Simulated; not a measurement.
Input:

Input:
```yaml
crystal:
  periodic: [false, false, false]
  atoms:
    - {symbol: Mg, position_ang: [0.00000000, 0.00000000, 0.00000000]}
    - {symbol: Cl, position_ang: [0.00000000, 0.00000000, 2.24671056]}
    - {symbol: Cl, position_ang: [-0.00000000, -0.00000000, -2.24671056]}
basis:
  gaussian:
    orbitals: 6-31G*
total_charge: 1
magnetization: {spin_polarized: true, initial_magnetization: 1}
correlation: {method: ccsd_t, electrons: outside_noble_gas}
```

Question: Predict the final energy.

Answer: -1118.62624 Eh (CCSD(T)/6-31G*).
